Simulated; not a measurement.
The gradient vanishes at this geometry of [GeH2F]−.

```xyz
4

Ge    -0.1813     0.0000     0.0000
H     -0.7363     0.0000     1.4153
H     -0.7363     0.0000    -1.4153
F      1.6540     0.0000     0.0000
```
Charge -1, spin multiplicity 1.

### Question
Minimum or saddle, according to PBE-D3(BJ)/def2-TZVPD, restricted?

### Answer
First-order saddle, 1209i cm⁻¹. Modes (cm⁻¹): 1209i, 511, 546, 739, 2157, 2196. The lowest imaginary mode moves mainly H2, H3. Stepping along it and relaxing lowers the energy by 54.3 kcal/mol: the bonds are kept, in a shape that is pyramidal, angles summing to 281° (that point against this one: Ge–H 1.65 against 1.52 Å; F–Ge 1.89 against 1.84 Å; the H–Ge–H angle narrower by 47°), and the point group is then Cs (minimum). The finite-difference Hessian keeps the D3 coordination weights fixed.
